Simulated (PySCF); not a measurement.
Compound: C4H13NSi2.
SMILES with atom numbers: `[SiH3:1][SiH2:2][N:3]1[CH2:4][CH2:5][CH2:6][CH2:7]1` (hydrogens: H8, H9, H10 on Si1; H11, H12 on Si2; H13, H14 on C4; H15, H16 on C5; H17, H18 on C6; H19, H20 on C7)

The same species was optimised twice, with GFN2-xTB and with PBE0-D3(BJ)/def2-SVP (PySCF), and the same property calculations (PySCF, gas phase) were run on both structures.

```csv
coordinate,GFN2-xTB,PBE0-D3(BJ)/def2-SVP,change
Si1–Si2 (Å),2.298,2.347,+0.049
Si2–N3 (Å),1.722,1.734,+0.012
C5–C6 (Å),1.539,1.544,+0.005
N3–C4 (Å),1.445,1.449,+0.004
C4–C5 (Å),1.539,1.537,-0.002
N3–C7 (Å),1.445,1.447,+0.002
C6–C7 (Å),1.538,1.536,-0.002
Si2–N3–C4 (°),121.2,124.6,+3.4
Si2–N3–C7 (°),123.0,125.9,+2.9
C4–N3–C7 (°),103.8,106.5,+2.7
N3–C4–C5 (°),105.5,104.0,-1.5
N3–C7–C6 (°),105.1,103.9,-1.2
C5–C6–C7 (°),103.6,104.6,+1.0
C4–C5–C6 (°),104.0,104.7,+0.7
Si1–Si2–N3 (°),107.8,108.5,+0.7
Si1–Si2–N3–C4 (°),-177,164,-19
```

Rotational constants: A = 3725, B = 998.2, C = 880.4 MHz (GFN2-xTB) against A = 3489, B = 960.8, C = 815.9 MHz (PBE0-D3(BJ)/def2-SVP). Some torsions differ by more than 30° (Si2–N3–C4–C5 -103° against -159°; Si2–N3–C7–C6 101° against 159°), so the changes below aren't those of bond lengths and angles alone. Point groups within 0.08 Å: C1 and C1.

On the GFN2-xTB structure: HOMO (eV) -6.43 [PBE0/pcSseg-1]; LUMO (eV) -0.15 [PBE0/pcSseg-1]; dipole (D) 1.29 [PBE0/pcSseg-1]; GIAO shielding of Si1 (ppm) 471.6 [PBE0/pcSseg-1]; GIAO shielding of Si2 (ppm) 395.8 [PBE0/pcSseg-1]; GIAO shielding of N3 (ppm) 226.6 [PBE0/pcSseg-1]; GIAO shielding of C4/C7 (mean) (ppm) 132.1 [PBE0/pcSseg-1]; GIAO shielding of C5/C6 (mean) (ppm) 159.6 [PBE0/pcSseg-1].

Question: What do these properties become on the PBE0-D3(BJ)/def2-SVP structure?

Answer: 
```csv
property,level,on GFN2-xTB,on PBE0-D3(BJ)/def2-SVP,change
HOMO (eV),PBE0/pcSseg-1,-6.43,-6.37,+0.06
LUMO (eV),PBE0/pcSseg-1,-0.15,0.17,+0.32
dipole (D),PBE0/pcSseg-1,1.29,1.35,+0.06
"energy, GFN2-xTB geometry as zero (kcal/mol)",PBE0/pcSseg-1,0.0,-5.0,-5.0
GIAO shielding of Si1 (ppm),PBE0/pcSseg-1,471.6,460.6,-11.0
GIAO shielding of Si2 (ppm),PBE0/pcSseg-1,395.8,402.8,+7.0
GIAO shielding of N3 (ppm),PBE0/pcSseg-1,226.6,225.1,-1.5
GIAO shielding of C4/C7 (mean) (ppm),PBE0/pcSseg-1,132.1,131.9,-0.2
GIAO shielding of C5/C6 (mean) (ppm),PBE0/pcSseg-1,159.6,157.5,-2.1
```

The heavy atoms differ by 0.376 Å rms after alignment. Among the bonds compared Si1–Si2 changes most (+0.049 Å). Changes are differences of the printed values. Neither structure is proved a minimum here.

Wall-clock times with 20 atoms in the input: PBE0/pcSseg-1 NMR shielding (2 runs), 31 to 70 s each; PBE0-D3(BJ)/def2-SVP geometry optimisation, 5.1 min. They ran on one thread (processor not recorded). The times give a sense of scale, and aren't a controlled comparison.
